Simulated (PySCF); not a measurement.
Parent: `[CH:1]1=[CH:2]\[CH2:3][CH2:4]/[CH:5]=[CH:6]\[CH2:7][CH2:8]/1` with C1–C2–C3–C4 -71°, C2–C3–C4–C5 98°, C3–C4–C5–C6 -71°, C5–C6–C7–C8 71°, C8H12.

Theory: PBE0-D3(BJ)/def2-SVP geometry optimisation, gas phase (PySCF). One conformer each, not checked by frequencies here.

```json
{"coordinate of the parent": "C1=C2", "value": "1.338 Å"}
{"coordinate of the parent": "C2–C3", "value": "1.504 Å"}
{"coordinate of the parent": "C3–C4", "value": "1.550 Å"}
{"coordinate of the parent": "C4–C5", "value": "1.504 Å"}
{"coordinate of the parent": "C5=C6", "value": "1.338 Å"}
{"coordinate of the parent": "C6–C7", "value": "1.504 Å"}
{"coordinate of the parent": "C7–C8", "value": "1.550 Å"}
{"coordinate of the parent": "C1–C8", "value": "1.504 Å"}
{"coordinate of the parent": "C2–C1–C8", "value": "126.6°"}
{"coordinate of the parent": "C1–C2–C3", "value": "126.7°"}
{"coordinate of the parent": "C2–C3–C4", "value": "114.0°"}
{"coordinate of the parent": "C3–C4–C5", "value": "114.0°"}
{"coordinate of the parent": "C4–C5–C6", "value": "126.6°"}
{"coordinate of the parent": "C5–C6–C7", "value": "126.7°"}
{"coordinate of the parent": "C6–C7–C8", "value": "114.0°"}
{"coordinate of the parent": "C1–C8–C7", "value": "114.0°"}
```

Problem. How does the shared frame change in `[Cl:1]/[C:2]1=[CH:3]/[CH2:4][CH2:5]/[CH:6]=[CH:7]\[CH2:8][CH2:9]1` with C2–C3–C4–C5 -19°, C3–C4–C5–C6 -57°, C4–C5–C6–C7 82°, C6–C7–C8–C9 -16°, C8H11Cl? Atoms pair as C1 = C2, C2 = C3, C3 = C4, C4 = C5, C5 = C6, C6 = C7, C7 = C8, C8 = C9 (parent first).

Solution. 
| parent | relative | value in the relative | change |
| --- | --- | --- | --- |
| C1=C2 | C2=C3 | 1.337 Å | -0.001 |
| C2–C3 | C3–C4 | 1.500 Å | -0.004 |
| C3–C4 | C4–C5 | 1.534 Å | -0.016 |
| C4–C5 | C5–C6 | 1.506 Å | +0.002 |
| C5=C6 | C6=C7 | 1.340 Å | +0.002 |
| C6–C7 | C7–C8 | 1.500 Å | -0.004 |
| C7–C8 | C8–C9 | 1.529 Å | -0.021 |
| C1–C8 | C2–C9 | 1.501 Å | -0.003 |
| C2–C1–C8 | C3–C2–C9 | 129.0° | +2.4 |
| C1–C2–C3 | C2–C3–C4 | 128.9° | +2.2 |
| C2–C3–C4 | C3–C4–C5 | 118.6° | +4.6 |
| C3–C4–C5 | C4–C5–C6 | 114.2° | +0.2 |
| C4–C5–C6 | C5–C6–C7 | 129.0° | +2.4 |
| C5–C6–C7 | C6–C7–C8 | 130.3° | +3.6 |
| C6–C7–C8 | C7–C8–C9 | 117.1° | +3.1 |
| C1–C8–C7 | C2–C9–C8 | 112.7° | -1.3 |

Of the parent's bonds, C7–C8 changes most (-0.021 Å). Bonds of the relative outside the shared frame: Cl1–C2 1.755 Å. Point group C2h → C1.

Problem. How does the shared frame change in `[CH3:1][B:2]([CH3:3])/[C:4]1=[CH:5]/[CH2:6][CH2:7]/[CH:8]=[CH:9]\[CH2:10][CH2:11]1` with C4–C5–C6–C7 75°, C5–C6–C7–C8 -99°, C6–C7–C8–C9 66°, C8–C9–C10–C11 -66°, C10H17B? Atoms pair as C1 = C4, C2 = C5, C3 = C6, C4 = C7, C5 = C8, C6 = C9, C7 = C10, C8 = C11 (parent first).

Solution. 
```tsv
parent	relative	value in the relative	change
C1=C2	C4=C5	1.352 Å	+0.014
C2–C3	C5–C6	1.499 Å	-0.005
C3–C4	C6–C7	1.552 Å	+0.002
C4–C5	C7–C8	1.505 Å	+0.001
C5=C6	C8=C9	1.338 Å	0.000
C6–C7	C9–C10	1.504 Å	0.000
C7–C8	C10–C11	1.550 Å	0.000
C1–C8	C4–C11	1.512 Å	+0.008
C2–C1–C8	C5–C4–C11	120.8°	-5.8
C1–C2–C3	C4–C5–C6	127.0°	+0.3
C2–C3–C4	C5–C6–C7	113.1°	-0.9
C3–C4–C5	C6–C7–C8	114.9°	+0.9
C4–C5–C6	C7–C8–C9	127.3°	+0.7
C5–C6–C7	C8–C9–C10	127.2°	+0.5
C6–C7–C8	C9–C10–C11	114.7°	+0.7
C1–C8–C7	C4–C11–C10	113.4°	-0.6
```

Of the parent's bonds, C1–C2 changes most (+0.014 Å). Bonds of the relative outside the shared frame: C1–B2 1.577, B2–C3 1.579, B2–C4 1.566 Å. Point group C2h → C1.

Problem. How does the shared frame change in `[CH3:1][Se:2]/[C:3]1=[CH:4]/[CH2:5][CH2:6]/[CH:7]=[CH:8]\[CH2:9][CH2:10]1` with C1–Se2–C3–C4 1°, C3–C4–C5–C6 74°, C4–C5–C6–C7 -99°, C5–C6–C7–C8 67°, C7–C8–C9–C10 -69°, C9H14Se? Atoms pair as C1 = C3, C2 = C4, C3 = C5, C4 = C6, C5 = C7, C6 = C8, C7 = C9, C8 = C10 (parent first).

Solution. 
```csv
parent,relative,value in the relative,change
C1=C2,C3=C4,1.342 Å,+0.004
C2–C3,C4–C5,1.505 Å,+0.001
C3–C4,C5–C6,1.550 Å,0.000
C4–C5,C6–C7,1.504 Å,0.000
C5=C6,C7=C8,1.338 Å,0.000
C6–C7,C8–C9,1.504 Å,0.000
C7–C8,C9–C10,1.549 Å,-0.001
C1–C8,C3–C10,1.507 Å,+0.003
C2–C1–C8,C4–C3–C10,124.6°,-2.0
C1–C2–C3,C3–C4–C5,125.1°,-1.6
C2–C3–C4,C4–C5–C6,114.4°,+0.4
C3–C4–C5,C5–C6–C7,114.5°,+0.5
C4–C5–C6,C6–C7–C8,126.8°,+0.2
C5–C6–C7,C7–C8–C9,126.7°,0.0
C6–C7–C8,C8–C9–C10,114.2°,+0.2
C1–C8–C7,C3–C10–C9,113.1°,-0.9
```

Of the parent's bonds, C1–C2 and C1–C8 change most and about equally (+0.003 to +0.004 Å). Bonds of the relative outside the shared frame: C1–Se2 1.933, Se2–C3 1.903 Å. Point group C2h → C1.

Run times: 4 timed runs behind this (PBE0-D3(BJ)/def2-SVP geometry optimisation; inputs of 20 to 28 atoms) took 98 s to 8.4 min of wall time each, on one thread of Arm Neoverse V1 or Arm Neoverse V2. The hosts were shared, so the times are rough.
